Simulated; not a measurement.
Fr2+, 85 electrons, occupied as [Hg] 6p4 7p1 (not the ground configuration).

All-electron calculation, scalar-relativistic Kohn-Sham, BLYP, spin-unpolarised, spherical densities, finite nucleus; Fermi nuclear charge, rms radius 5.6951 fm. Program: a radial shooting solver on a logarithmic mesh with Libxc functionals.

Energy parts (eV):
total: -659818.99
kinetic: 759005.29
electron-nucleus: -1654966.49
Hartree: 247792.33
exchange-correlation: -11650.12

Orbitals (lengths in bohr, moments of r in powers of bohr; <r^-3> diverges for s and p1/2; r(90%) holds 90 % of the orbital's charge):
orbital  occ.  eigenvalue (eV)  <r^-3>  r(90%)       <r^4>      <r^2>
1s          2        -101339.6       -  0.0273   2.624e-07  0.0003056
2s          2        -18559.04       -  0.0970  0.00003690   0.004600
2p          6        -15699.95   37600  0.0934  0.00003193   0.004005
3s          2        -4594.320       -   0.236    0.001310    0.02949
3p          6        -3788.118    8922   0.245    0.001506    0.03102
3d         10        -3025.955    1039   0.230    0.001158    0.02575
4s          2        -1127.586       -   0.501     0.02746     0.1384
4p          6        -863.5788    2271   0.542     0.03738     0.1598
4d         10        -576.9470   237.8   0.580     0.04836     0.1764
4f         14        -265.7803   51.11   0.622     0.06418     0.1863
5s          2        -243.0323       -    1.06      0.5583     0.6282
5p          6        -164.9421   486.4    1.21      0.9393     0.8057
5d         10         -78.8614   38.57    1.51       2.279      1.210
6s          2         -48.3560       -    2.44       15.37      3.272
6p          4         -30.7072   72.93    3.01       35.68      4.923
7p          1         -10.3036   14.08    6.80       933.7      25.90

The highest occupied level is 7p at -10.304 eV. The density falls to 0.001 e/bohr^3 at r = 4.91 bohr. Summed over all electrons, <r^2> = 76.47 bohr^2, which gives a Langevin (diamagnetic) susceptibility term of -60.6 x 10^-6 cm^3/mol.

Time and hardware: the calculation behind this needed 0.22 s (wall time) on one thread (processor not recorded).
